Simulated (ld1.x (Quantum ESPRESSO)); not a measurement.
**Pseudopotential generation for calcium: TM, PBE, scalar-relativistic.**

```
Element                 : Ca (Z = 20)
Generator               : ld1.x (Quantum ESPRESSO) 7.5
Type                    : norm-conserving Troullier–Martins (Kleinman–Bylander form)
Functional              : PBE
Relativity              : scalar-relativistic
Frozen core             : [Ne]
Valence charge          : 10
Reference configuration : 3s2 3p6 3d0 4s2 4p0
Partial waves           : 3s (bound): rc 1.75 bohr; 3d (bound, empty): rc 2.20 bohr; 3p (bound): rc 0.35 bohr
Local potential         : the p channel
Core correction         : a·sin(br)/r model core, default radius (core density twice the valence density)
```

Occupied shells without a wave of their own: 4s. They enter only through the test configuration that unscreens the potential, and ld1.x also counts them in the model core charge.

All-electron outer shells of the reference configuration (PBE, scalar-relativistic, ld1.x):

| shell | level (eV) | outermost node (bohr) | outermost maximum (bohr) |
| --- | --- | --- | --- |
| 2s | -414.37 | 0.10 | 0.30 |
| 2p | -334.74 | – | 0.25 |
| 3s | -47.09 | 0.45 | 0.99 |
| 3p | -28.01 | 0.42 | 1.04 |
| 4s | -3.77 | 1.43 | 3.42 |
| 3d | -1.95 | – | 1.27 |
| 4p | -1.40 | 1.63 | 4.39 |

Question: Is a potential produced?

Answer: No. ld1.x (Quantum ESPRESSO) 7.5 stopped with "run_pseudo: Errors in PS-KS equation": the pseudo-atom solver did not find the valence states with the expected number of nodes, which is the usual sign of a ghost state. The 3p radius of 0.35 bohr lies inside the outermost node of the all-electron wave at 0.42 bohr. Before that it printed "Warning: n=2, l=1 expected 0 nodes, found 1".

The calculation behind this lasted 0.36 s of wall time on one thread (processor not recorded).
